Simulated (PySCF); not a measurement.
Input and output

[YbCl4]− (singlet in the valence; each metal's 4f electrons, 13 of them, lie in its core potential, out of spins and levels). PySCF 2.14.0, RKS PBE0, Yb lcecp-1-SVP with ECP59, Cl def2-SVP; non-relativistic Hamiltonian with scalar-relativistic core potentials where named; density fitting; no spin-orbit coupling. The geometry is an unrelaxed template.

```python
mol = gto.M(atom='''
Yb     0.00000     0.00000     0.00000
Cl     1.48060     1.48060     1.48060
Cl    -1.48060    -1.48060     1.48060
Cl     1.48060    -1.48060    -1.48060
Cl    -1.48060     1.48060    -1.48060''',
    basis={'Yb': 'lcecp-1-SVP', 'Cl': 'def2-SVP'},
    ecp={'Yb': 'lcecp-1-SVP'},
    charge=-1, spin=0)
mf = dft.RKS(mol, xc='PBE0')
mf.grids.atom_grid = (50, 194)  # f atoms: unpruned, at least (60, 302)
mf = mf.density_fit()  # fitting sets: Yb AutoAux, Cl def2-universal-JKFIT
mf.conv_tol = 1e-08; mf.max_cycle = 55
mf.kernel(dm0)  # dm0: free metal ions and neutral atoms
```

Run from Python with OMP_NUM_THREADS=2; the lines above give its settings. Where DIIS fails, smearing, a level shift and second-order steps follow.
It took 3.2 s on 2 threads of Arm Neoverse V1 (shared host), peak memory 0.47 GiB.

Task: Where do the frontier levels lie, over both spins?

Result: HOMO -4.49 eV, LUMO 3.44 eV. The 4f levels lie in the core potential and are missing.

Task: What are the Mulliken charges and spins?

Result: 
```csv
atom,charge (e),spin (e)
Yb1,0.770,0.000
Cl2,-0.442,0.000
Cl3,-0.442,0.000
Cl4,-0.442,0.000
Cl5,-0.442,0.000
```
The spin of the 4f electrons in the core isn't counted.

An lcecp potential fixes the number of 4f electrons, so in runs with it no electron can move into or out of that shell.
